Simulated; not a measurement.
Reactions of CH8O2Si2 (`C[SiH2][SiH](O)O`).

Computed with an electronic-structure code on PBE0-D4/def2-TZVP structures; ΔE is electronic, products minus reactants. CBS: MP2 limit from def2 TZ/QZ plus the TZ coupled-cluster correction, frozen cores. This one scheme is used for every species, atoms too. DFT in def2-TZVPP. No spin–orbit coupling; open shells (•) take unrestricted orbitals. Spin–orbit coupling would lower the free atoms: a little for C, O, Si. For Ge outer-core shells are correlated without core-valence functions, so the limit isn't a true one: a few kJ/mol of doubt a bond, and 10 to 20 or more in all where bonds break to atoms. Scalar relativity is left out up to krypton. One conformer a species, not always the lowest.

```
                                                             reaction  CCSD(T)/CBS(def2) (kJ/mol)
      `C[SiH2][SiH](O)O` + `[SiH3]S` → `O[SiH](O)S[SiH3]` + `C[SiH3]`                         -93
                           `C[SiH2][SiH](O)O` → `O[SiH2]O` + `C[SiH]`                           ?
`C[SiH2][SiH](O)O` + `[NH2][GeH3]` → `C[SiH2][NH][GeH3]` + `O[SiH2]O`                         -78
       `C[SiH2][SiH](O)O` + `OC(F)F` → `C[SiH2]C(O)(F)F` + `O[SiH2]O`                           9
                 `C[SiH2][SiH](O)O` + HCl → `O[SiH](O)[SiH2]Cl` + CH₄                           ?
                 `C[SiH2][SiH](O)O` + HCl → `C[SiH2][SiH](O)Cl` + H₂O                         -12
                    `C[SiH2][SiH](O)O` + H₂ → `O[SiH](O)[SiH3]` + CH₄                         -33
                        `C[SiH2][SiH](O)O` → C• + 8 H• + 2 O• + 2 Si•                        4692
                             `C[SiH2][SiH](O)O` → `OC(O)[SiH2][SiH3]`                           ?
               `C[SiH2][SiH](O)O` + `CCS` → `CCS[SiH2]C` + `O[SiH2]O`                         -77
```

Problem. Fill in the missing values. (Best estimate.)

Solution. Computed: `C[SiH2][SiH](O)O` → `O[SiH2]O` + `C[SiH]`: +217.7 kJ/mol; `C[SiH2][SiH](O)O` + HCl → `O[SiH](O)[SiH2]Cl` + CH₄: -101.6 kJ/mol; `C[SiH2][SiH](O)O` → `OC(O)[SiH2][SiH3]`: +352.9 kJ/mol.

Largest T1 diagnostic: 0.013, for `OC(O)[SiH2][SiH3]`.

Wall times of runs on species here (2 to 15 atoms): PBE0-D4/def2-TZVPP single point (20 runs), 0.05 to 6 s each on 2 to 4 threads, plus one NVIDIA H100 GPU for 2 of the runs; PBE0-D4/def2-TZVP vibrational analysis (15 runs), 0.15 s to 3.2 min each on 2 to 4 threads, plus one NVIDIA H100 GPU for one of the runs. They ran on various AMD EPYC, Arm Neoverse and Intel Xeon processors (where recorded). Some hosts and some GPUs were shared with other jobs. The program was a development build.
